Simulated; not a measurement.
All-electron atom: neutral nobelium in [Rn] 5f14 7s2 (the NIST ground configuration).

Calculated with a radial shooting solver on a logarithmic mesh with Libxc functionals: Dirac Kohn-Sham, PBE, spin-unpolarised, spherical densities, finite nucleus; Fermi nuclear charge, rms radius 5.9 fm (estimated from 0.836 A^(1/3) + 0.57 fm).

Energy parts (hartree):
| part | energy |
|---|---|
| total | -36759.7157 |
| kinetic | 48010.3093 |
| electron-nucleus | -97703.5445 |
| Hartree | 13516.8250 |
| exchange-correlation | -583.3055 |

Orbitals (lengths in bohr, moments of r in powers of bohr; <r^-3> diverges for s and p1/2; r(90%) holds 90 % of the orbital's charge):
| orbital | occ. | eigenvalue (hartree) | r(90%) | <r> | <r^-3> |
|---|---|---|---|---|---|
| 1s1/2 | 2 | -5492.828 | 0.0218 | 0.01162 | - |
| 2s1/2 | 2 | -1068.493 | 0.0764 | 0.04784 | - |
| 2p1/2 | 2 | -1035.935 | 0.0654 | 0.03804 | - |
| 2p3/2 | 4 | -797.5774 | 0.0810 | 0.04974 | 51770 |
| 3s1/2 | 2 | -278.1242 | 0.186 | 0.1253 | - |
| 3p1/2 | 2 | -262.7824 | 0.178 | 0.1169 | - |
| 3p3/2 | 4 | -206.4006 | 0.207 | 0.1377 | 13450 |
| 3d3/2 | 4 | -182.2909 | 0.184 | 0.1180 | 2419 |
| 3d5/2 | 6 | -171.6321 | 0.191 | 0.1240 | 1739 |
| 4s1/2 | 2 | -74.78672 | 0.387 | 0.2700 | - |
| 4p1/2 | 2 | -67.56225 | 0.387 | 0.2666 | - |
| 4p3/2 | 4 | -52.12154 | 0.441 | 0.3060 | 3757 |
| 4d3/2 | 4 | -40.74527 | 0.442 | 0.2991 | 648.4 |
| 4d5/2 | 6 | -38.03691 | 0.457 | 0.3103 | 451.6 |
| 4f5/2 | 6 | -23.04572 | 0.448 | 0.2921 | 118.3 |
| 4f7/2 | 8 | -22.28448 | 0.455 | 0.2974 | 109.0 |
| 5s1/2 | 2 | -17.24066 | 0.770 | 0.5464 | - |
| 5p1/2 | 2 | -14.20976 | 0.797 | 0.5612 | - |
| 5p3/2 | 4 | -10.14582 | 0.915 | 0.6438 | 981.0 |
| 5d3/2 | 4 | -5.71638 | 1.02 | 0.7007 | 146.1 |
| 5d5/2 | 6 | -5.12024 | 1.06 | 0.7288 | 99.49 |
| 5f5/2 | 6 | -0.25596 | 1.67 | 1.039 | 14.11 |
| 5f7/2 | 8 | -0.17031 | 1.77 | 1.088 | 12.41 |
| 6s1/2 | 2 | -2.32378 | 1.73 | 1.210 | - |
| 6p1/2 | 2 | -1.41830 | 1.96 | 1.349 | - |
| 6p3/2 | 4 | -0.81357 | 2.43 | 1.655 | 130.7 |
| 7s1/2 | 2 | -0.15201 | 5.63 | 3.768 | - |

The highest occupied level is 7s1/2 at -4.137 eV. The electron density at the nucleus is 1.449e+07 e/bohr^3. The density falls to 0.001 e/bohr^3 at r = 4.96 bohr.

The calculation behind this took 0.29 s on one thread (processor not recorded).
